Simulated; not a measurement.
Calculated with an electronic-structure code (gas phase, PBE0-D4/def2-TZVP geometries, no zero-point term in ΔE). CCSD(T)/CBS adds triple-zeta CCSD(T) − MP2 to the extrapolated MP2 energy (def2 sets, frozen cores). Functionals use def2-TZVPP. def2 core potentials past Kr. For Sn outer-core shells are correlated without core-valence functions, which leaves a few kJ/mol of doubt a bond.

`[CH3][SnH]([AlH2])[SiH3]` + `FC1N[SiH2]1` → `F[C@H]1N[Si@@H]1[AlH2]` + `[CH3][SnH2][SiH3]`  (formal exchange of groups at the Al–Sn bond)

(1) Is it downhill or uphill in electronic energy at CCSD(T)/CBS, and by how much? (Best estimate.)

(2) What do these levels give: r2SCANh-D4, CAM-B3LYP-D4, BHLYP, LC-ωPBE, HF/def2-SVP, MP2/def2-TZVPP? (Best estimate.)

Largest T1 diagnostic among the species: 0.015.

Results:

(1) Computed: Uphill: ΔE = +36.9 kJ/mol.

(2) Computed: r2SCANh-D4 30.6, CAM-B3LYP-D4 33.9, BHLYP 37.4, LC-ωPBE 31.4, HF/def2-SVP 42.8, MP2/def2-TZVPP 40.0 kJ/mol.

Leaving LDA and LC-ωPBE aside and taking each functional with its dispersion term where it has one, the values, not all of them listed here, spread over 21.3 kJ/mol, from B97M-V to BHLYP-D4. From r2SCAN to r2SCAN0 (25 % exact exchange), in def2-TZVPP and without D4, ΔE moves by +5.2 kJ/mol. At CCSD(T), def2-SVP lies −3.3 kJ/mol from the extrapolated value and def2-TZVPP −5.2 kJ/mol.

Wall times of runs on species here (8 to 13 atoms): LC-wPBE/def2-TZVPP single point (4 runs), 2.5 to 3.9 s each; CCSD(T)/def2-SVP single point (4 runs), 2.5 to 9 s each; B97M-V/def2-TZVPP single point (4 runs), 9 to 15 s each; PBE0-D4/def2-TZVP vibrational analysis (4 runs), 98 s to 3.9 min each. They ran on 2 to 4 threads of Arm Neoverse V1 (where recorded). Some hosts were shared, so the times are rough. The program was a development build.
